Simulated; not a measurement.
Reactions of `[CH3][In]([NH2])[O][SiH3]`.

Program: an electronic-structure code. Geometries: PBE0-D4/def2-TZVP. ΔE: electronic, gas phase. CCSD(T)/CBS is the MP2 limit (def2-TZVPP, def2-QZVPP) plus CCSD(T) − MP2 in def2-TZVPP, frozen cores. This one scheme is used for every species, atoms too. Functionals use def2-TZVPP. B3LYP here is the variant with VWN-RPA as its local correlation; programs differ in this. No spin–orbit coupling; open shells (•) take unrestricted orbitals. Spin–orbit coupling would lower the free atoms: a little for C, O, Si; strongly for In. def2 core potentials past Kr. Bonds to Ge, In, Se, Te are less sure, by a few kJ/mol each and by 10 to 20 or more in all where they break to atoms, as the def2 sets lack core-valence functions. Scalar relativity is left out up to krypton. One conformer a species, not always the lowest.

| reaction | B3LYP-D4 (kcal/mol) | PBE0-D4 (kcal/mol) | CCSD/CBS(def2) (kcal/mol) |
| --- | --- | --- | --- |
| `[CH3][In]([NH2])[O][SiH3]` + `C[Se][AlH2]` → `[AlH2][Se][SiH3]` + `C[O][In]([CH3])[NH2]` | 22.7 | 20.3 | 23.4 |
| `[CH3][In]([NH2])[O][SiH3]` + `C[C@H]1[AlH][Si@@H]1C` → `C[C@@H]1[AlH][Si@H]1[SiH3]` + `C[O][In]([CH3])[NH2]` | 45.1 | 42.7 | 48.1 |
| `[CH3][In]([NH2])[O][SiH3]` + `OC[TeH]` → `[SiH3]OC[TeH]` + `[CH3][In]([NH2])[OH]` | 6.0 | 6.5 | 6.8 |
| `[CH3][In]([NH2])[O][SiH3]` + H₂ → `[CH3][InH][O][SiH3]` + NH₃ | -2.4 | -3.4 | -1.4 |
| `[CH3][In]([NH2])[O][SiH3]` + `C=C[Si](N)(O)Cl` → `C=C[Si](N)(Cl)O[SiH3]` + `[CH3][In]([NH2])[OH]` | 0.2 | 1.0 | 1.0 |
| `[CH3][In]([NH2])[O][SiH3]` + `CSCS` → `CSCS[SiH3]` + `[CH3][In]([NH2])[OH]` | 12.8 | 10.1 | 13.9 |
| `[CH3][In]([NH2])[O][SiH3]` + `C[CH2][GeH3]` → `[CH3][In]([NH2])[GeH3]` + `CCO[SiH3]` | 13.2 | 12.4 | 16.6 |
| `[CH3][In]([NH2])[O][SiH3]` + `[CH3][Al-]1([Cl])[O]C=CC=[O+]1` → `[NH2][In]([Cl])[O][SiH3]` + `[CH3][Al-]1([CH3])[O]C=CC=[O+]1` | 13.9 | 13.8 | 15.0 |
| `[CH3][In]([NH2])[O][SiH3]` + `CSS` → `[NH2][In]([SH])[O][SiH3]` + `CSC` | -17.4 | -18.0 | -18.8 |
| `[CH3][In]([NH2])[O][SiH3]` → C• + 8 H• + In• + N• + O• + Si• | 1022.6 | 1014.8 | 1019.0 |

(1) Give the CCSD(T)/CBS values in the same order. (Estimate.)

Largest T1 diagnostic: 0.016, for `[CH3][Al-]1([CH3])[O]C=CC=[O+]1`.

Answers

(1) The program gave: 23.2, 47.3, 6.5, -0.2, 1.1, 12.7, 17.0, 15.0, -18.5, 1033.6 kcal/mol.

Wall-clock times of runs on species here (2 to 17 atoms): PBE0-D4/def2-TZVPP single point (25 runs), 0.05 to 15 s each on 2 to 4 threads, plus one NVIDIA H100 GPU for 7 of the runs; MP2/def2-QZVPP single point (21 runs), 3.4 to 45 s each on 2 to 4 threads, plus one NVIDIA H100 GPU for 9 of the runs; CCSD(T)/def2-TZVPP single point (25 runs), 0.1 s to 14 min each on 2 to 4 threads, plus one NVIDIA H100 GPU for 10 of the runs; PBE0-D4/def2-TZVP vibrational analysis (18 runs), 0.15 s to 3.7 min each on 2 to 4 threads, plus one NVIDIA H100 GPU for 5 of the runs. They ran on various AMD EPYC, Arm Neoverse and Intel Xeon processors (where recorded). Some hosts and some GPUs were shared, and the program was a development build.
